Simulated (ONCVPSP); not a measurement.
## Building the ONCV potential for Tb (Z = 65) (PBE, scalar-relativistic).

The input file (ONCVPSP 4.0.1):

```
# ATOM AND REFERENCE CONFIGURATION
# atsym  z   nc   nv     iexc    psfile
  Tb 65.00    9    5        4      upf
#
#   n    l    f
    1    0    2.00
    2    0    2.00
    2    1    6.00
    3    0    2.00
    3    1    6.00
    3    2   10.00
    4    0    2.00
    4    1    6.00
    4    2   10.00
    4    3    9.00
    5    0    2.00
    5    1    6.00
    6    0    1.00
    6    1    1.00
#
# PSEUDOPOTENTIAL AND OPTIMIZATION
# lmax
    3
#
#   l,   rc,      ep,       ncon, nbas, qcut
    0    2.45    0.00    4    7    4.40
    1    2.85    0.00    4    8    3.70
    2    2.45    0.02    4    7    4.30
    3    1.00    0.00    5   10   20.70
#
# LOCAL POTENTIAL
# lloc, lpopt,  rc(5),   dvloc0
    3    5    1.00    0.00
#
# VANDERBILT-KLEINMAN-BYLANDER PROJECTORs
# l, nproj, debl
    0    2    1.80
    1    2    1.90
    2    2    3.40
    3    0    0.50
#
# MODEL CORE CHARGE
# icmod, fcfact, rcfact
    1    0.40    0.00
#
# LOG DERIVATIVE ANALYSIS
# epsh1, epsh2, depsh
   -3.00    5.00    0.02
#
# OUTPUT GRID
# rlmax, drl
    6.00    0.01
#
# TEST CONFIGURATIONS
# ncnf
    4
# nvcnf
#   n    l    f
    5
    4    3    9.00
    5    0    2.00
    5    1    6.00
    6    0    2.00
    6    1    0.00
#
    5
    4    3    9.00
    5    0    2.00
    5    1    6.00
    6    0    1.00
    6    1    0.00
#
    5
    4    3    9.00
    5    0    2.00
    5    1    6.00
    6    0    0.00
    6    1    0.00
#
    5
    4    3    9.00
    5    0    2.00
    5    1    5.00
    6    0    2.00
    6    1    0.00
#
```

Command:

```bash
oncvpsp.x < Tb.dat > Tb.out
```

Resulting log (shortened: citation, most of the input echo, consistency checks and plot data are left out):

```
ONCVPSP  (Optimized Norm-Conservinng Vanderbilt PSeudopotential)
scalar-relativistic version 4.0.1

sratom123: lschfb convergence ERROR n,l,iter=   4   3   4
```

The run stopped because the all-electron bound-state solver failed for one shell.

The run took about 0.08 s on one core of a shared server CPU.
